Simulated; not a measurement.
The gradient vanishes at this geometry of [PbH3]−.

```xyz
4

Pb     0.0000     0.0000     0.0000
H      1.7178     0.0000     0.0000
H     -0.8589     1.4877     0.0000
H     -0.8589    -1.4877     0.0000
```
Charge -1, spin multiplicity 1.

### Question
Minimum or saddle, according to r2SCAN0/def2-TZVPD with def2 ECPs, restricted?

### Answer
First-order saddle, 1250i cm⁻¹. Modes (cm⁻¹): 1250i, 553, 553, 1933, 1939, 1939. The lowest imaginary mode moves mainly H2, H3, H4. Stepping along it and relaxing lowers the energy by 49.1 kcal/mol: the bonds are kept, in a shape that is pyramidal, angles summing to 275° (that point against this one: H–Pb 1.87 against 1.72 Å; sorted bond angles differing by up to 28°), and the point group is then C3v (minimum). Spin–orbit coupling is left out, which matters for heavy atoms.
